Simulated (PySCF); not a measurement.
# Heavy-atom effects in RuCp(CO)2(SiH3) ([O+]#[C-]->[Ru+]1234([SiH3])(<-[C-]#[O+])<-[cH]5[cH]->1[cH]->2[cH-]->3[cH]->45, C$_{7}$H$_{8}$O$_{2}$RuSi)

Bonds: Ru1-C2, Ru1-C3, Ru1-C4, Ru1-C5, Ru1-C6, Ru1-C12, Ru1-C14, Ru1-Si16, C2-C3, C2-C6, C3-C4, C4-C5, C5-C6, C12-O13, C14-O15. C2 carries H7; C3 carries H8; C4 carries H9; C5 carries H10; C6 carries H11; Si16 carries H17, H18, H19.

Level of theory for the GIAO shieldings: PBE0/pcSseg-1 (x2c-TZVPall-2c with s functions decontracted on Ru, pcSseg-1 with s functions decontracted on Si), no solvent, Gaussian nuclear model, structure from PBE0-D3(BJ)/def2-SVP (PySCF integrals, density fitting).

Equivalent atoms are averaged.

Isotropic shieldings, spin-free X2C:
```tsv
atoms	σ (ppm)
Ru1	1033
Si16	404.3
O13/O15	-71.7
C2/C3/C4/C5/C6	93.6
C12/C14	-39.5
H7/H8/H9/H10/H11	26.23
H17/H18/H19	27.31
```

**Question.** What does spin–orbit coupling add to each value?

**Answer.** 
| atoms | place against the nearest atom past Zn | spin change | σ, full (ppm) |
| --- | --- | --- | --- |
| Ru1 | itself | +541 | 1574 |
| Si16 | bonded | +33.3 | 437.6 |
| O13/O15 | 2 bonds away | +1.4 | -70.3 |
| C2/C3/C4/C5/C6 | bonded | +0.8 | 94.4 |
| C12/C14 | bonded | +13.0 | -26.5 |
| H7/H8/H9/H10/H11 | 2 bonds away | -0.12 | 26.11 |
| H17/H18/H19 | 2 bonds away | +0.12 | 27.43 |

Spin change: spin–orbit X2C less spin-free X2C; at a heavy nucleus it also holds the spin-dependent field terms, which shield all compounds of the element alike (a few ppm at F already). Among H and C the largest spin change is at C12/C14 (bonded): shielded by 13.0 ppm, so its chemical shift falls against a spin-free estimate.

**Question.** How much does spin–orbit coupling lower the total energy, and what happens to the HOMO–LUMO gap?

**Answer.** With screened-nuclear spin–orbit coupling the energy falls by 9.7 eV, nearly all of it in the cores of the heavy atoms; the gap goes from 6.00 to 5.99 eV.

Of two timed runs behind this (inputs of 19 atoms), the shorter took 4.7 min of wall time and the longer 16 min, on one thread of Arm Neoverse V2. The hosts were shared, so the times are rough.
